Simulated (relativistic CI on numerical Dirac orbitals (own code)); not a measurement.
Np⁵⁺: 5d photoemission

Computed with this model: Dirac-Coulomb-Breit CI, orbitals from a KLI potential per configuration, model QED (radiative potential, 1s self-energy scaled to tabulated hydrogen-like ionisation energies), valence Slater integrals scaled by 0.9, multiplet model of photoemission in the sudden approximation; configurations [Rn] 5f2 → [Xe] 4f14 5d9 5f2 6s2 6p6; 300 K; Lorentzian 1.12 eV and Gaussian 0.6 eV FWHM. Energies are those of the free ion, without screening or charge transfer. The energies are binding energies and can lie tens of eV above those of solids. S is read from ⟨S²⟩ = S(S + 1).

free ion: ground-state S = 0.93, centroid 171.72 eV. Peaks (eV, height): 166.8 (100), 172.4 (17), 175.2 (47), 177.0 (41), 189.6 (15), 196.4 (9).

Strongest unbroadened transitions for free ion:

| Energy (eV) | Relative strength |
| --- | --- |
| 164.53 | 24.1 |
| 164.65 | 23.3 |
| 165.27 | 14.6 |
| 166.05 | 16.7 |
| 166.72 | 100.0 |
| 166.90 | 32.7 |
| 166.97 | 11.2 |
| 167.28 | 13.0 |
| 167.68 | 72.1 |
| 168.76 | 12.1 |
| 169.27 | 22.5 |
| 172.42 | 12.1 |
| 173.58 | 13.0 |
| 175.21 | 80.0 |
| 176.87 | 40.4 |
| 177.37 | 26.7 |
| 189.53 | 29.7 |
| 196.51 | 12.8 |
